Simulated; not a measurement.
`[CH2]1[SiH2][CH2][GaH]1`. Charge 0, multiplicity 1.

```xyz
11

C     0.4151    1.1382    0.7046
Si    0.6334    0.2307   -0.9341
C    -0.3574   -1.2887   -0.4183
Ga   -1.0854   -0.1421    1.0540
H     0.2563    2.2157    0.7179
H     1.2357    0.9082    1.3956
H     2.0392   -0.0146   -1.3710
H    -0.0722    0.9610   -2.0270
H     0.2933   -2.0524    0.0257
H    -1.0162   -1.7819   -1.1319
H    -2.3418   -0.1741    1.9845
```

**Question.** List the harmonic frequencies (cm⁻¹, unscaled) at PBE0-D4/def2-TZVP. (Estimate.)

**Answer.** Computed: 97, 304, 360, 378, 437, 480, 552, 587, 605, 692, 693, 746, 833, 879, 901, 904, 926, 958, 1362, 1381, 1967, 2185, 2194, 3054, 3057, 3151, 3153.

**Question.** Is this a minimum?

**Answer.** Yes, all 27 modes are real.

**Question.** Give the ideal-gas thermochemistry at 298.15 K and 1 bar (rigid rotor, harmonic oscillator; point group Cs, symmetry number 1).

**Answer.** Zero-point energy 196.4 kJ/mol; H(298) − E = 215.6 kJ/mol; entropy 329.5 J/(mol·K), of which translation 169.5, rotation 110.4, vibration 49.6; G(298) − E = 117.4 kJ/mol. Modes under 100 cm⁻¹ are hindered rotations or soft bends, so the harmonic entropy is rough.

**Question.** And at 400, 500, 600, 800 and 1000 K?

**Answer.** 
```
T (K)  H − E (kJ/mol)  S (J/mol/K)  G − E (kJ/mol)
  400           228.1        365.5            82.0
  500           242.6        397.7            43.8
  600           258.7        427.0             2.5
  800           294.5        478.4           -88.2
 1000           333.9        522.2          -188.3
```

**Question.** Rotational constants (cm⁻¹)?

**Answer.** 0.2375, 0.09466, 0.07236.

Wall-clock times of runs on this molecule (11 atoms): PBE0-D4/def2-TZVP relaxation, 51 s; PBE0-D4/def2-TZVP vibrational analysis, 2.1 min. They ran on 4 threads of Intel Xeon at 2.8 GHz. The hosts were shared with other jobs. The program was a development build.
